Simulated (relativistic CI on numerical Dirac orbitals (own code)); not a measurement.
Hyperfine structure of Pa29+, mass number 231

Computed by Dirac-Coulomb-Breit CI, KLI orbitals optimised for each configuration, model QED (radiative potential, 1s self-energy scaled to tabulated hydrogen-like ionisation energies), unscaled Slater integrals (own radial code, finite nucleus).

Configuration list (outside the closed core [Kr] 4d10): 4f¹⁴5s², 4f¹⁴5s5p, 4f¹⁴5s5d, 4f¹⁴5s5f, 4f¹³5s²5p, 4f¹⁴5p5d, 4f¹⁴5s5g, 4f¹³5s²5d, 4f¹⁴5p², 4f¹³5p³, 4f¹³5p²5d, 4f¹⁴5d², 4f¹³5p5d², 4f¹³5d³, 4f¹⁴5f², 4f¹³5p5f², 4f¹³5d5f². Double excitations out of closed p, d and f shells are left out; levels of such configurations are missing from the list, as are those of other unlisted configurations, and high levels can miss mixing partners.

Nuclear spin I = 3/2, μ = 1.99 μN, Q = -1.72 b (tables of Stone and Pyykkö). The electronic factors are computed for point nuclear moments, without core polarisation or the Bohr-Weisskopf and QED corrections.

```json
{"Level": "4f¹⁴5s5p ³P°1", "E (cm⁻¹)": "506321", "A (GHz)": "1131", "B (GHz)": "23.3"}
{"Level": "4f¹⁴5s5p ³P°2", "E (cm⁻¹)": "1008406", "A (GHz)": "464.5", "B (GHz)": "-116"}
{"Level": "4f¹⁴5s5p ¹P°1", "E (cm⁻¹)": "1095318", "A (GHz)": "-362.4", "B (GHz)": "-81.6"}
{"Level": "4f¹³5s²5p ³D3", "E (cm⁻¹)": "1538285", "A (GHz)": "-64.63", "B (GHz)": "7.96"}
{"Level": "4f¹⁴5p² ³P1", "E (cm⁻¹)": "1573778", "A (GHz)": "-89.84", "B (GHz)": "-58.2"}
{"Level": "4f¹⁴5p² ¹D2", "E (cm⁻¹)": "1581680", "A (GHz)": "169.7", "B (GHz)": "-107"}
{"Level": "4f¹³5s²5p ³G3", "E (cm⁻¹)": "1622682", "A (GHz)": "106.1", "B (GHz)": "8.86"}
{"Level": "4f¹⁴5s5d ³D1", "E (cm⁻¹)": "1873625", "A (GHz)": "-409.2", "B (GHz)": "-9.46"}
```

Levels with J = 0, under 50 % of one LS term, or S terms without an open s electron are left out. Small factors come from cancelling terms and can be off by tens of per cent or more.

At this charge energies of transitions that change n are usually good to better than 1 %, and those within a shell (Δn = 0) to a few per cent.

Problem. Give the hyperfine levels of 4f¹⁴5s5p ³P°1 relative to its centre of gravity.

Solution. With K = F(F + 1) − I(I + 1) − J(J + 1), E = AK/2 + B[¾K(K + 1) − I(I + 1)J(J + 1)]/[2I(2I − 1)J(2J − 1)]: F = 1/2: -2799, F = 3/2: -1155, F = 5/2: 1703 GHz.

LS names give the leading component of a level, which can be under half, so a name can repeat, a term be missing and a line seem to break the LS rules.

Time and hardware: the run behind this took 2 s of wall time on one thread of Intel Xeon 6975P-C (Granite Rapids). The host was shared with other jobs.
